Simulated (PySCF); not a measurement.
Order these species by their calculated properties.

Each SMILES stands for a single optimised conformer of the isolated species, non-relativistic unless stated. Electronic properties by PySCF.

The conformers computed, where there is a choice (atom-mapped SMILES and torsion angles):
- `[CH2:1]=[CH:2][O:3]/[CH:4]=[CH:5]\[CH3:6]`: C1–C2–O3–C4 180°, C2–O3–C4–C5 180°
- `[CH3:1][Si@H:2]([SiH3:3])[CH2:4][C:5]#[N:6]`: C1–Si2–C4–C5 63°
- `[CH3:1][O:2][c:3]1[cH:4][nH:5][n:6][c:7]1[CH3:8]`: C1–O2–C3–C4 0°
- `[CH3:1][C:2](=[O:3])[CH:4]1[CH2:5][CH2:6]1`: C1–C2–C4–C5 -146°
- `[CH3:1][C@@H:2]1[CH2:3][C@H:4]1[CH:5]=[O:6]`: C3–C4–C5–O6 -149°
- `[CH3:1][C:2]#[C:3][Si@@H:4]([F:5])[SiH2:6][PH2:7]`: C3–Si4–Si6–P7 63°, H–P7–Si6–Si4 -72°, H–P7–Si6–Si4 -164°
- `[CH2:1]=[CH:2]/[CH:3]=[CH:4]\[CH2:5][OH:6]`: C1–C2–C3–C4 179°, C3–C4–C5–O6 176°, H–O6–C5–C4 -57°
- `[CH3:1][N:2]([CH3:3])[Si@H:4]([F:5])[NH:6][SiH3:7]`: C1–N2–Si4–F5 170°, N2–Si4–N6–Si7 -177°
- `[CH2:1]=[CH:2][P:3]([CH3:4])[SiH3:5]`: C1–C2–P3–C4 18°

(1) Rank by static isotropic polarisability, lowest first (B3LYP/def2-SVPD at GFN2-xTB geometries).
A. `CC(=O)C1CC1`
B. `C(/C)=C/OC=C`
C. `COc1c(C)n[nH]c1`
D. `C[C@@H]1C[C@H]1C=O`
E. `C[Si@H]([SiH3])CC#N`

(2) Give the two extremes of that set as polarisability volumes in Å³.

(3) Rank by electronic spatial extent ⟨r²⟩ about the centre of nuclear charge, highest first (B3LYP/def2-SVPD at GFN2-xTB geometries).
A. `COC1=CNN=C1C`
B. `C[Si@H]([SiH3])CC#N`
C. `C[C@@H]1C[C@H]1C=O`
D. `CC(=O)C1CC1`
E. `CC#C[Si@@H](F)[SiH2]P`

(4) Give the two extremes of that set in Å².

(5) Rank by smallest rotational constant, lowest first (GFN2-xTB).
A. `C[C@@H]1C[C@H]1C=O`
B. `CC(C1CC1)=O`
C. `C=C/C=C\CO`
D. `C([Si@H]([SiH2]P)F)#CC`
E. `C=CO/C=C\C`
F. `C[Si@H]([SiH3])CC#N`
G. `CN(C)[Si@H](F)N[SiH3]`

(6) Rank by HOMO energy, lowest first (B3LYP/def2-SVPD at GFN2-xTB geometries).
A. `C[C@@H]1C[C@H]1C=O`
B. `C=CP(C)[SiH3]`
C. `C=CO/C=C\C`
D. `CC#C[Si@@H](F)[SiH2]P`
E. `C[Si@H]([SiH3])CC#N`
F. `CC(=O)C1CC1`

(7) By how much do the two ends of that ranking differ?

(8) Rank by lowest triplet excitation (Tamm–Dancoff), highest first (TDA B3LYP/def2-SVPD at GFN2-xTB geometries).
A. `CC#C[Si@@H](F)[SiH2]P`
B. `C[Si@@H](CC#N)[SiH3]`
C. `COc1c[nH]nc1C`
D. `C=CP(C)[SiH3]`
E. `CC(=O)C1CC1`

(9) Give the two extremes of that set in kJ/mol.

(10) Rank by dipole moment, highest first (B3LYP/def2-SVPD at GFN2-xTB geometries).
A. `CC#C[Si@@H](F)[SiH2]P`
B. `C[Si@H]([SiH3])CC#N`
C. `C=CP(C)[SiH3]`
D. `CC(=O)C1CC1`

(11) By how much do the two ends of that ranking differ?

Answers

(1) A (61.5 au), D (63.0 au), B (72.2 au), C (77.2 au), E (95.8 au).

(2) `CC(=O)C1CC1`: 9.11 Å³; `C[Si@H]([SiH3])CC#N`: 14.20 Å³.

(3) E (1969 bohr²), B (1074 bohr²), A (966 bohr²), C (682 bohr²), D (598 bohr²).

(4) `CC(=O)C1CC1`: 168 Å²; `CC#C[Si@@H](F)[SiH2]P`: 551 Å².

(5) D (0.560 GHz), G (0.798 GHz), F (1.242 GHz), C (1.364 GHz), E (1.521 GHz), A (1.850 GHz), B (2.313 GHz).

(6) E (-8.33 eV), D (-7.31 eV), A (-7.13 eV), F (-7.03 eV), B (-6.25 eV), C (-6.04 eV).

(7) By 2.29 eV, between `C=CO/C=C\C` and `C[Si@H]([SiH3])CC#N`.

(8) B (6.26 eV), A (4.78 eV), C (4.50 eV), E (4.02 eV), D (3.89 eV).

(9) `C=CP(C)[SiH3]`: 376 kJ/mol; `C[Si@H]([SiH3])CC#N`: 604 kJ/mol.

(10) B (3.82 D), D (3.03 D), A (2.73 D), C (0.99 D).

(11) By 2.83 D, between `C[Si@H]([SiH3])CC#N` and `C=CP(C)[SiH3]`.

Cost: 9 timed runs behind this (inputs of 14 to 18 atoms) took 26 to 77 s of wall time each (median 29 s), on one thread of Arm Neoverse V1 or Arm Neoverse V2 (where recorded). Some hosts were shared, so the times are rough.
